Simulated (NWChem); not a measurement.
```tsv
	SMILES	formula	geometry optimised at
A	[PH2][GaH2]	GaPH4	B3LYP/6-31G* (spherical d)
B	[F][Zr]([F])([F])[F]	ZrF4	PBE0/def2-SVP
C	[SeH][Se]I	HSe2I	PBE0/def2-SVP
D	FS(F)(F)F	SF4	PBE0/def2-SVP
```

**Question.** Rank by vertical ionisation energy (ΔSCF), lowest first, as NWChem gives it at PBE/def2-SVP; def2 core potentials past Kr. Flexible species stand in one conformer each, which need not be the lowest.

**Answer.** C (8.44 eV), A (9.27 eV), D (12.10 eV), B (13.39 eV)
